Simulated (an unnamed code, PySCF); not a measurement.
Positional isomers: n-butane trifluoromethyl+silyl. All species are isolated molecules in the gas phase. One relaxed conformer stands for each flexible species; it need not be the lowest. Strings in code marks are SMILES.

Quantity: electronic energy of isomers of C5H11F3Si relative to `C[C@@H](CC[SiH3])C(F)(F)F` (C–C–C–C torsion -64°, C–C–C–Si torsion -177°), in kJ/mol.

Level 1: M06-2X/def2-TZVP // B3LYP-D3(BJ)/def2-SVP (PySCF)
Level 2: frozen-core MP2/cc-pVDZ // B3LYP-D3(BJ)/def2-SVP (unnamed code)
Level 3: B3LYP/6-31G* // B3LYP-D3(BJ)/def2-SVP (PySCF)
Level 4: HF/cc-pVDZ // B3LYP-D3(BJ)/def2-SVP (unnamed code)

```csv
species,level 1,level 2,level 3,level 4
"`CCC[C@@H]([SiH3])C(F)(F)F` (C–C–C–C torsion 176°, C–C–C–Si torsion 59°)",7.72,9.19,7.64,11.32
`C[C@@H]([SiH3])[C@H](C)C(F)(F)F` (Si–C–C–C torsion 66°),9.31,7.65,13.44,20.25
`C[C@H]([C@@H](C)[SiH3])C(F)(F)F` (C–C–C–Si torsion 71°),10.13,7.44,12.28,19.78
```
